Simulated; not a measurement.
Consider the cleavage of the Si–B bond: `C=NB[SiH3]` + `[SiH3]C1=CN1` → `[SiH3]C1=CN1[SiH3]` + `BN=C`.

Program: an electronic-structure code. Geometries: PBE0-D4/def2-TZVP. ΔE: electronic, gas phase. CBS: MP2 limit from def2 TZ/QZ plus the TZ coupled-cluster correction, frozen cores. DFT in def2-TZVPP. B3LYP here is the variant with VWN-RPA as its local correlation; programs differ in this. One conformer a species, not always the lowest.

| level | ΔE (kJ/mol) | difference from CCSD(T)/CBS |
| --- | --- | --- |
| PBE-D4 | -17.8 | 13.4 |
| PBE0-D4 | -20.4 | 10.8 |
| PBE | -14.7 | 16.5 |
| PBE0 | -17.6 | 13.6 |
| B3LYP | -29.4 | 1.8 |
| SCS-MP2/def2-TZVPP | -39.4 | -8.2 |
| HF/def2-QZVPP | -43.2 | -12.0 |
| HF/CBS(def2) | -43.4 | -12.2 |
| MP2/CBS(def2) | -41.1 | -9.9 |
| CCSD/CBS(def2) | -31.0 | 0.2 |
| CCSD(T)/CBS | -31.2 | 0 |

Largest T1 diagnostic among the species: 0.017.

The D4 term adds −5.0 kJ/mol with B3LYP and −2.8 kJ/mol with PBE0; it sums over pairs of atoms, weighted by their polarisabilities, and B3LYP, whose exchange is more repulsive, gets the larger term.

CCSD(T)/CBS has its own doubt, a few kJ/mol and more with outer-core shells, so smaller differences from it don't rank the levels.

Wall times of runs on species here (7 to 12 atoms): PBE-D4/def2-TZVPP single point (4 runs), 1.2 to 5 s each on 2 to 4 threads; PBE0-D4/def2-TZVP vibrational analysis (3 runs), 40 s to 3.7 min each on 2 threads. They ran on various Arm Neoverse and Intel Xeon processors. The hosts were shared with other jobs. The program was a development build.
